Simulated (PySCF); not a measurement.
Isomers of C2H8OSi. Isolated molecules, 0 K electronic values unless said otherwise. One relaxed conformer stands for each flexible species; it need not be the lowest. Strings in code marks are SMILES.

Method: r2SCAN-D4/def2-TZVP (PySCF 2.14.0). Delta-SCF ions had no search for a lower state. Excitations are Tamm–Dancoff values on a coarser integration grid. The basis has no diffuse functions, so Rydberg states are missing or too high.

```
species                                                     S1–T1 gap (TDA) (eV)  T1 excitation (TDA) (eV)  S1 oscillator strength  vertical ionisation energy (Delta-SCF) (eV)
----------------------------------------------------------  --------------------  ------------------------  ----------------------  -------------------------------------------
`C[C@@H](O)[SiH3]` (Si–C–O–H torsion 178°)                                     ?                      6.73                   0.008                                        10.02
`C[SiH2]CO` (C–Si–C–O torsion 173°, Si–C–O–H torsion -54°)                  0.46                         ?                   0.002                                         9.52
`OCC[SiH3]` (H–O–C–C torsion -62°, O–C–C–Si torsion -49°)                   0.31                      6.85                   0.017                                            ?
`C[SiH](C)O` (C–Si–O–H torsion 68°)                                         0.42                         ?                   0.011                                        10.09
```

Problem. Complete the blanks.

Solution. 
- `C[C@@H](O)[SiH3]` (Si–C–O–H torsion 178°), S1–T1 gap (TDA) (eV): 0.30
- `C[SiH2]CO` (C–Si–C–O torsion 173°, Si–C–O–H torsion -54°), T1 excitation (TDA) (eV): 5.99
- `OCC[SiH3]` (H–O–C–C torsion -62°, O–C–C–Si torsion -49°), vertical ionisation energy (Delta-SCF) (eV): 10.01
- `C[SiH](C)O` (C–Si–O–H torsion 68°), T1 excitation (TDA) (eV): 7.22
